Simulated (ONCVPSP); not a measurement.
Np ONCV: all-electron and pseudo phase curves

```
Element                 : Np (Z = 93)
Generator               : ONCVPSP 4.0.1
Type                    : optimised norm-conserving Vanderbilt (ONCV)
Functional              : PBE
Relativity              : fully relativistic
Frozen core             : [Xe] 4f14 5d10
Valence charge          : 15
Reference configuration : 5f4 6s2 6p6 6d1 7s1 (charge +1)
Partial waves           : 6s+7s: rc 2.35 bohr, ncon 3, nbas 7, qcut 5.5 1/bohr, 2 projectors; 6p: rc 2.35 bohr, ncon 3, nbas 7, qcut 6.1 1/bohr, 1 projector; 6d: rc 3.30 bohr, ncon 5, nbas 10, qcut 3.8 1/bohr, 3 projectors, debl 0.7 Ha; 5f: rc 1.45 bohr, ncon 4, nbas 8, qcut 13.7 1/bohr, 1 projector
Local potential         : polynomial inside 0.95 bohr (lpopt 2, dvloc0 0 Ha)
Core correction         : Teter function, fcfact 6, rcfact 1.4
```

Open shells are filled in proportion to 2j + 1.

The phase is arctan(r·R′/R) of the radial function R(r), unwrapped; energies in Ha, scanned from -4 to 5 Ha. A pole is an energy at which the radial function vanishes at the test radius. The pseudo phase is shifted by a multiple of π to meet the all-electron one at the reference energy, and phase errors are pseudo minus all-electron; the curves can meet again beyond the range given. Levels narrower than the energy grid can be missing from the lists of poles. n/a: not evaluated, since a narrow level or a reset projector energy made the automatic matching unsafe.

For each channel, where are the poles, and over which energies does the pseudopotential scatter like the atom?

| channel | radius (bohr) | reference energy (Ha) | poles, all-electron | poles, pseudo | unbroken range about the reference energy with phases within 0.05 rad | phase error 1 Ha above the reference energy (rad) |
| --- | --- | --- | --- | --- | --- | --- |
| s | 2.39 | -0.35 | -1.86, 2.99 | -1.86, 2.88 | below 4.1 | -0.002 |
| p3/2 | 2.39 | -1.02 | -0.46, 4.68 | -0.46, 3.97 | n/a | n/a |
| p1/2 | 2.39 | -1.37 | -1.05, 3.80 | -1.79, -1.04, 3.65 | -1.6 to 0.4 | +0.012 |
| d5/2 | 3.34 | -0.28 | 0.04, 2.36 | 0.04, 2.36, 3.25 | below 3.1 | +0.000 |
| d3/2 | 3.34 | -0.30 | -0.02, 2.26 | -0.02, 2.26, 3.69 | below 3.3 | +0.000 |
| f7/2 | 1.47 | -0.36 | 1.18 | 1.18 | the whole range | -0.000 |
| f5/2 | 1.47 | -0.40 | 1.08 | 1.08 | the whole range | +0.000 |

Note: ghosts flagged at negative energy: s at -134.3 eV, p3/2 at -88.5 eV, p1/2 at -48.9 eV; GHOST(+) flagged for d5/2 at 87.5 eV, d3/2 at 101.6 eV. A true bound ghost makes a file unfit for plane-wave use.

Phases in the p3/2 channel:

```tsv
E (Ha)	all-electron	pseudo
-3.98	1.360	4.500
-3.74	1.348	4.487
-3.50	1.333	4.471
-3.26	1.316	4.256
-3.02	1.294	1.299
-2.78	1.265	1.268
-2.54	1.226	1.228
-2.30	1.169	1.171
-2.06	1.076	1.078
-1.82	0.897	0.899
-1.58	0.456	0.457
-1.34	-0.509	-0.509
-1.10	-1.145	-1.145
-0.86	-1.391	-1.391
-0.62	-1.515	-1.515
-0.38	-1.595	-1.595
-0.14	-1.657	-1.659
0.10	-1.714	-1.718
0.34	-1.775	-1.782
0.58	-1.849	-1.863
0.82	-1.953	-1.984
1.06	-2.125	-2.202
1.30	-2.462	-2.675
1.54	-3.125	-3.495
1.78	-3.813	-4.054
2.02	-4.169	-4.305
2.26	-4.345	-4.434
2.50	-4.446	-4.513
2.74	-4.511	-4.566
2.98	-4.557	-4.606
3.22	-4.592	-4.638
3.46	-4.620	-4.664
3.70	-4.643	-4.688
3.94	-4.663	-4.710
4.18	-4.680	-4.731
4.42	-4.696	-4.753
4.66	-4.711	-4.776
4.90	-4.726	-4.804
```

The phases are scanned on a grid, which can step over a narrow ghost, so a range of agreement may be shorter than given.

Run time: the ONCVPSP run behind this took 9.4 s (wall time) on one thread (processor not recorded).
